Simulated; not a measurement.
Reactions of CH4FNOSi (`OC(F)=N[SiH3]`).

Program: an electronic-structure code. Geometries: PBE0-D4/def2-TZVP. ΔE: electronic, gas phase. CCSD(T)/CBS is the MP2 limit (def2-TZVPP, def2-QZVPP) plus CCSD(T) − MP2 in def2-TZVPP, frozen cores. Double bonds are as drawn, so ΔE can hold a change between cis and trans. DFT in def2-TZVPP. Elements past krypton have def2 core potentials. For I, Se, Sn outer-core shells are correlated without core-valence functions, which leaves a few kJ/mol of doubt a bond. Scalar relativity is left out up to krypton. One conformer a species, not always the lowest.

```csv
reaction,r2SCAN-D4 (kJ/mol),ωB97M-V (kJ/mol)
`O/C(F)=N/[SiH3]` + `NC(N)(F)F` → `NC(F)(F)N[SiH3]` + `N=C(O)F`,7,4
`O/C(F)=N/[SiH3]` + `C=NCS` → `C=NCS[SiH3]` + `N=C(O)F`,-10,-9
`O/C(F)=N/[SiH3]` + `NC(Cl)=[Se]` → `[SiH3]NC(Cl)=[Se]` + `N=C(O)F`,7,5
`O/C(F)=N/[SiH3]` + `O[SiH2][AlH2]` → `O[SiH2][AlH][SiH3]` + `N=C(O)F`,36,47
`O/C(F)=N/[SiH3]` + HI → `[SiH3]I` + `N=C(O)F`,-33,-32
`O/C(F)=N/[SiH3]` + `[OH][Sn][Cl]` → `[SiH3][O][Sn][Cl]` + `N=C(O)F`,-58,-62
```

Give the CCSD(T)/CBS values in the same order. (An estimate is asked.)

The calculation gave: 4, -10, 0, 41, -36, -63 kJ/mol.

Largest T1 diagnostic: 0.017, for `[OH][Sn][Cl]`.

Wall times of runs on species here (2 to 12 atoms): PBE0-D4/def2-TZVPP single point (14 runs), 0.35 to 9.6 s each; PBE0-D4/def2-TZVP vibrational analysis (12 runs), 3.6 s to 3.5 min each. They ran on 2 to 4 threads of various AMD EPYC, Arm Neoverse and Intel Xeon processors (where recorded). Some hosts were shared, and the program was a development build.
